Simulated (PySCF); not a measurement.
Species: C6H8NP.
SMILES with atom numbers: `[CH3:1][c:2]1[cH:3][n:4][p:5][c:6]([CH3:7])[cH:8]1` (hydrogens: H9, H10, H11 on C1; H12 on C3; H13, H14, H15 on C7; H16 on C8)

Computed with PBE0-D3(BJ)/def2-SVP geometry optimisation, gas phase in PySCF.

Question: What internal coordinates does the optimisation give?

Answer: 
```
                  bond  length (pm)     order
                 C1–C2        150.0    single
                 C2–C3        141.0  aromatic
                 C3–N4        131.5  aromatic
                 N4–P5        165.1  aromatic
                 P5–C6        174.6  aromatic
                 C6–C7        150.2    single
                 C6–C8        139.9  aromatic
                 C2–C8        139.6  aromatic
 C1–H9, C1–H10, C1–H11        110.1    single
                C3–H12        110.2    single
C7–H13, C7–H14, C7–H15        110.2    single
                C8–H16        109.8    single
```

Bonds in one row agree within 1 pm and their mean is given. Orders are formal, as drawn. A selection of angles:
```
   angle  degrees
C1–C2–C3    119.7
C1–C2–C8    120.7
C3–C2–C8    119.6
C2–C3–N4    126.1
C3–N4–P5    125.2
N4–P5–C6    103.8
P5–C6–C7    119.5
P5–C6–C8    120.5
C7–C6–C8    120.0
C2–C8–C6    124.8
```

The 8 heavy atoms lie in one plane (0.011 Å rms). P5 (phosphorus bonded to C and N) is bent (angle 103.8°). The 6-membered ring C2–C3–N4–P5–C6–C8 has internal angles of 103.8° to 126.1°; it is planar, 0.00 Å rms from its mean plane, widest ring torsion 1°. The C–C distances run from 1.396 Å (C2–C8, aromatic) to 1.502 Å (C6–C7, drawn single), a spread of 0.106 Å. Of the pairs four or more bonds apart, H9···H16 is among the closest relative to their van der Waals radii: 2.42 Å, 101 % of the sum of Bondi's values.

Stationary, but not proved a minimum.

Timing: the PBE0-D3(BJ)/def2-SVP geometry optimisation behind this (16 atoms in its input) took 66 s of wall time on one thread of Arm Neoverse V1, with a peak memory of 0.63 GiB. The host was shared, so the time is rough.
